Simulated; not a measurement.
Reactions of Cl2F2H2Si2, SMILES `F[Si](F)(Cl)[SiH2]Cl`.

Calculated with an electronic-structure code (gas phase, PBE0-D4/def2-TZVP geometries, no zero-point term in ΔE). CCSD(T)/CBS adds triple-zeta CCSD(T) − MP2 to the extrapolated MP2 energy (def2 sets, frozen cores). This one scheme is used for every species, atoms too. DFT in def2-TZVPP. Open shells (•) are unrestricted, without spin–orbit coupling. Spin–orbit coupling would lower the free atoms: a little for Cl, F, Si. For Br, Ge outer-core shells are correlated without core-valence functions, so the limit isn't a true one: a few kJ/mol of doubt a bond, and 10 to 20 or more in all where bonds break to atoms. Scalar relativity is left out up to krypton. One conformer a species, not always the lowest.

| reaction | PBE0-D4 (eV) | ωB97M-V (eV) | CCSD(T)/CBS(def2) (eV) |
| --- | --- | --- | --- |
| `F[Si](F)(Cl)[SiH2]Cl` + H₂ → `F[SiH](F)Cl` + `[SiH3]Cl` | -0.23 | -0.37 | -0.35 |
| `F[Si](F)(Cl)[SiH2]Cl` → `F[SiH](F)Cl` + `[SiH]Cl` | 2.06 | 1.78 | 1.87 |
| `F[Si](F)(Cl)[SiH2]Cl` + H–F → `F[Si](F)(F)[SiH2]Cl` + HCl | -0.43 | -0.51 | -0.50 |
| `F[Si](F)(Cl)[SiH2]Cl` + H₂ → `F[Si](F)([SiH3])Cl` + HCl | 0.66 | 0.68 | 0.68 |
| `F[Si](F)(Cl)[SiH2]Cl` → `F[Si]Cl` + `F[SiH2]Cl` | 1.66 | 1.34 | 1.49 |
| `F[Si](F)(Cl)[SiH2]Cl` → 2 Cl• + 2 F• + 2 H• + 2 Si• | 29.37 | 29.74 | 29.82 |
| `F[Si](F)(Cl)[SiH2]Cl` → `F[Si]F` + dichlorosilane | 1.59 | 1.25 | 1.41 |
| `F[Si](F)(Cl)[SiH2]Cl` + CH₃NH₂ → `CN[SiH2]Cl` + `F[SiH](F)Cl` | -0.71 | -0.88 | -0.86 |
| `F[Si](F)(Cl)[SiH2]Cl` + `[NH2][GeH2][Cl]` → `F[Si](F)(Cl)[NH][GeH2][Cl]` + `[SiH3]Cl` | -0.81 | -0.99 | -0.97 |
| `F[Si](F)(Cl)[SiH2]Cl` + HBr → `F[Si](F)(Cl)Br` + `[SiH3]Cl` | -0.91 | -1.04 | -1.02 |

Largest T1 diagnostic: 0.015, for `F[Si]F`.

Wall times of runs on species here (2 to 10 atoms): PBE0-D4/def2-TZVPP single point (19 runs), 0.05 to 4.1 s each on 2 to 4 threads, plus one NVIDIA H100 GPU for one of the runs; PBE0-D4/def2-TZVP vibrational analysis (18 runs), 0.15 s to 2.5 min each on 2 to 4 threads. They ran on various AMD EPYC and Arm Neoverse processors (where recorded). Some hosts and some GPUs were shared, so the times are rough. The program was a development build.
